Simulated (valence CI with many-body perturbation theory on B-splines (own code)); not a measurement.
Missing levels of Lr XXXI

Level of theory: relativistic CI+MBPT: five valence electrons over a frozen Dirac-Fock core [Xe] 4f14, radial functions for each j: 7 s, 7 p, 8 d, 6 f, 4 g, 1 h, with the one-electron correlation potential Σ1, the two-electron term Σ2, the three-electron term Σ3, Breit, model QED; selected CI, second order for the rest (own B-spline code, finite nucleus).

No measured spectrum was set against this ion. As an estimate, large intervals hold to a few tenths of a per cent, small ones and those within an open d or f shell to about a per cent. Only levels of the ground parity were solved; by the run's estimate the other parity begins above the list, which can be wrong where configurations are misplaced.

| Level | E (cm⁻¹) |
| --- | --- |
| (5d3/2^4 5d5/2) J=5/2 | 0 |
| (5d3/2^3 5d5/2^2) J=5/2 [a] | ? |
| (5d3/2^3 5d5/2^2) J=7/2 [a] | 178650 |
| (5d3/2^3 5d5/2^2) J=3/2 [a] | 181930 |
| (5d3/2^3 5d5/2^2) J=11/2 | 185130 |
| (5d3/2^3 5d5/2^2) J=9/2 | 194500 |
| (5d3/2^3 5d5/2^2) J=5/2 [b] | 201640 |
| (5d3/2^3 5d5/2^2) J=1/2 | 209180 |
| (5d3/2^3 5d5/2^2) J=7/2 [b] | 211070 |
| (5d3/2^3 5d5/2^2) J=3/2 [b] | 248610 |
| (5d3/2^2 5d5/2^3) J=5/2 [a] | ? |
| (5d3/2^2 5d5/2^3) J=7/2 [a] | ? |
| (5d3/2^2 5d5/2^3) J=11/2 | 353200 |
| (5d3/2^2 5d5/2^3) J=9/2 [a] | ? |
| (5d3/2^2 5d5/2^3) J=1/2 [a] | 362720 |
| (5d3/2^2 5d5/2^3) J=13/2 | 367180 |
| (5d3/2^2 5d5/2^3) J=3/2 [a] | ? |
| (5d3/2^2 5d5/2^3) J=5/2 [b] | 370060 |
| (5d3/2^2 5d5/2^3) J=9/2 [b] | 384630 |
| (5d3/2^2 5d5/2^3) J=7/2 [b] | ? |

Levels are named by their leading jj configuration (3d3/2^4 stands for four electrons in 3d with j = 3/2), which in mixed levels can hold well under half, so a name can repeat and another be missing. Letters in brackets count levels of one name in rising energy.

(1) The levels stand in rising order. What does the calculation give for the missing energies?

Results:

(1) (5d3/2^3 5d5/2^2) J=5/2 [a] 152710; (5d3/2^2 5d5/2^3) J=5/2 [a] 329290; (5d3/2^2 5d5/2^3) J=7/2 [a] 348880; (5d3/2^2 5d5/2^3) J=9/2 [a] 355980; (5d3/2^2 5d5/2^3) J=3/2 [a] 368500; (5d3/2^2 5d5/2^3) J=7/2 [b] 388250.

Timing: the run behind this took 4.9 min on one thread of Arm Neoverse V2. The host was shared with other jobs, which can slow a run.
